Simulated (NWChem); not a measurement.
```tsv
	SMILES	formula	geometry optimised at
A	[NH]=[Zr]([NH2])[OH]	ZrN2H4O	PBE0/def2-SVP
B	[NH2][Al]([Cl])[Br]	AlNH2BrCl	B3LYP/6-31G* (spherical d)
C	[Si](F)(F)(S)Cl	SiHSClF2	PBE-D3(BJ)/def2-SVP
D	O=C/N=C/C=C	C4H5NO	PBE0/def2-SVP
```

Question: Rank by dipole moment, lowest first, as NWChem gives it at B3LYP/def2-SVP; def2 core potentials past Kr. Flexible species stand in one conformer each, which need not be the lowest.

Answer: C (1.80 D), A (2.12 D), B (2.51 D), D (3.25 D)
